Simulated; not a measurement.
The numbers below are computed, except where a source is named.
All-electron atom: P V in [He] 2s2 2p5 3s2 (not the ground configuration). Level of theory: Dirac Kohn-Sham, PBEsol, spin-unpolarised, spherical densities, finite nucleus; open shells fill j = l - 1/2 first; Fermi nuclear charge, rms radius 3.1889 fm (a radial shooting solver on a logarithmic mesh with Libxc functionals).

X-ray form factor f0, the Fourier transform of the density (f0(0) = 11):

| sin(theta)/lambda (1/angstrom) | f0 (electrons) |
|---|---|
| 0.05 | 10.869 |
| 0.1 | 10.502 |
| 0.15 | 9.964 |
| 0.2 | 9.336 |
| 0.25 | 8.694 |
| 0.3 | 8.085 |
| 0.4 | 7.040 |
| 0.5 | 6.185 |
| 0.6 | 5.431 |
| 0.8 | 4.093 |
| 1 | 3.048 |
| 1.25 | 2.205 |
| 1.5 | 1.742 |
| 2 | 1.337 |

The run behind this took 0.05 s (wall time) on one thread (processor not recorded).
